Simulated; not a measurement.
Gas-phase electronic energies from the program, PBE0-D4/def2-TZVP geometries. CCSD(T)/CBS is the MP2 limit (def2-TZVPP, def2-QZVPP) plus CCSD(T) − MP2 in def2-TZVPP, frozen cores. This one scheme is used for every species. Functionals use def2-TZVPP. Each species was taken in one conformer, which may not be the lowest.

Reaction (cleavage of the Si–B bond): `BB[SiH2]C` + HCl → `C[SiH2]Cl` + `BB`

`BB[SiH2]C`:

Cartesian coordinates in Å:
```
B -2.270 -0.172 -0.967
B -1.197 0.621 -0.075
Si 0.739 0.107 -0.404
C 1.649 -0.246 1.201
H -2.571 0.169 -2.078
H -2.725 -1.221 -0.596
H -1.365 1.471 0.751
H 1.341 1.286 -1.097
H 0.890 -1.056 -1.325
H 1.602 0.617 1.868
H 2.699 -0.475 1.004
H 1.208 -1.101 1.718
```

HCl:

Cartesian coordinates in Å:
```
Cl -0.426 0.477 0.023
H 0.426 -0.477 -0.023
```

`C[SiH2]Cl`:

```xyz
8

C     0.889    0.044   -0.478
Si   -0.684   -0.118    0.496
Cl   -2.185    0.949   -0.432
H     1.690   -0.519    0.010
H     1.196    1.089   -0.548
H     0.761   -0.347   -1.489
H    -0.536    0.432    1.865
H    -1.133   -1.529    0.575
```

`BB`:

Cartesian coordinates in Å:
```
B 0.347 0.024 0.736
B -0.347 -0.023 -0.736
H 1.047 0.935 1.085
H 0.192 -0.853 1.541
H -1.434 0.442 -0.944
H 0.195 -0.525 -1.682
```

| species | PBE-QIDH energy (Eh) |
| --- | --- |
| `BB[SiH2]C` | -381.73602 |
| HCl | -460.58322 |
| `C[SiH2]Cl` | -790.40686 |
| `BB` | -51.95365 |

Task: Work out ΔE.

Result: ΔE = (-790.40686) + (-51.95365) − (-381.73602) − (-460.58322) = -0.04127 Eh = -1.12 eV. CCSD(T)/CBS gives -1.11 eV.

Largest T1 diagnostic among the species: 0.013.

From r2SCAN to r2SCAN0 (25 % exact exchange), in def2-TZVPP and without D4, ΔE moves by −0.05 eV. In def2-TZVPP, CCSD(T) changes the Hartree–Fock value by +0.30 eV (the triples alone add +0.04 eV) and MP2 changes it by +0.20 eV.

Wall times of runs on species here (2 to 12 atoms): CCSD(T)/def2-QZVPP single point, 0.95 s; PBE0-D4/def2-TZVPP single point (4 runs), 0.2 to 4.3 s each; PBE0-D4/def2-TZVP relaxation (4 runs), 0.65 s to 1.8 min each; CCSD(T)/def2-TZVPP single point (4 runs), 0.25 s to 10 min each; MP2/def2-QZVPP single point (3 runs), 3.2 to 37 s each; PBE0-D4/def2-TZVP vibrational analysis (4 runs), 1.5 s to 3.5 min each. They ran on 2 threads of Arm Neoverse V1 (where recorded). Some hosts were shared with other jobs. The program was a development build.
